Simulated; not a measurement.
Trend from Ti4+ to Rf4+: ionisation energy by Delta-SCF between NIST ground configurations, and size. All-electron calculation, scalar-relativistic Kohn-Sham, PBE, spin-unpolarised, spherical densities, finite nucleus; Fermi nuclear charge, rms radius of each element as measured or else 0.836 A^(1/3) + 0.57 fm. Program: a radial shooting solver on a logarithmic mesh with Libxc functionals.

| species | configuration | configuration of the ion | IE (eV) | NIST (eV) | kind | outermost | <r> outermost (bohr) | r at 0.001 e/bohr^3 (bohr) |
|---|---|---|---|---|---|---|---|---|
| Ti4+ | [Ar] | [Ne] 3s2 3p5 | 99.762 | 99.30 | exp. | 3p | 1.03 | 2.52 |
| Zr4+ | [Kr] | [Ar] 3d10 4s2 4p5 | 80.952 | 80.35 | semi-emp. | 4p | 1.32 | 2.89 |
| Hf4+ | [Xe] 4f14 | [Xe] 4f13 | 69.727 | 68.37 | semi-emp. | 5p | 1.30 | 2.88 |
| Rf4+ | [Rn] 5f14 | [Rn] 5f13 | 65.813 | 64 | theory | 6p | 1.42 | 3.05 |

Reference values: NIST Atomic Spectra Database (exp. = measured, semi-emp. = semi-empirical, theory = theoretical value adopted there). Spin polarisation and multiplet splitting are left out, so open shells lie too high by an amount that depends on their filling. Spin-orbit splitting is averaged out at the scalar-relativistic level.

Beside tabulated values, note that spin-unpolarised runs miss the spin-polarisation part of the exchange energy of open shells, and scalar-relativistic runs lack spin-orbit coupling.

Time and hardware: 8 timed runs behind this needed 0.04 to 0.15 s of wall time each (median 0.09 s), on one thread (processor not recorded).
